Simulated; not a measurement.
Consider the formal exchange of groups at the Si–N bond: `CN[SiH](C)F` + `C[C](=S)[GeH3]` → `C[SiH](F)[GeH3]` + `CNC(C)=S`.

Program: an electronic-structure code. Geometries: PBE0-D4/def2-TZVP. ΔE: electronic, gas phase. CBS: MP2 limit from def2 TZ/QZ plus the TZ coupled-cluster correction, frozen cores. DFT in def2-TZVPP. B3LYP here is the variant with VWN-RPA as its local correlation; programs differ in this. For Ge outer-core shells are correlated without core-valence functions, which leaves a few kJ/mol of doubt a bond. Scalar relativity is left out up to krypton. Each species was taken in one conformer, which may not be the lowest.

Problem. Is it downhill or uphill in electronic energy at CCSD(T)/CBS, and by how much? (An estimate is asked.)

Solution. Computed: Uphill: ΔE = +0.20 eV.

Problem. What do these levels give: B3LYP-D4, ωB97M-V, r2SCAN, HF/def2-TZVPP, MP2/def2-TZVPP, SCS-MP2/def2-TZVPP? (Estimate.)

Solution. The program gave: B3LYP-D4 0.03, ωB97M-V 0.10, r2SCAN -0.07, HF/def2-TZVPP 0.16, MP2/def2-TZVPP 0.24, SCS-MP2/def2-TZVPP 0.27 eV.

Largest T1 diagnostic among the species: 0.015.

From PBE to PBE0 (25 % exact exchange), in def2-TZVPP and without D4, ΔE moves by +0.05 eV. In def2-TZVPP, CCSD(T) changes the Hartree–Fock value by +0.05 eV (the triples alone add −0.01 eV) and MP2 changes it by +0.08 eV.

Wall times of runs on species here (10 to 13 atoms): PBE0-D4/def2-TZVPP single point (4 runs), 3.1 to 3.6 s each; PBE0-D4/def2-TZVP vibrational analysis (2 runs), 3 to 3.5 min each. They ran on 4 threads of various Arm Neoverse and Intel Xeon processors. The hosts were shared, so the times are rough. The program was a development build.
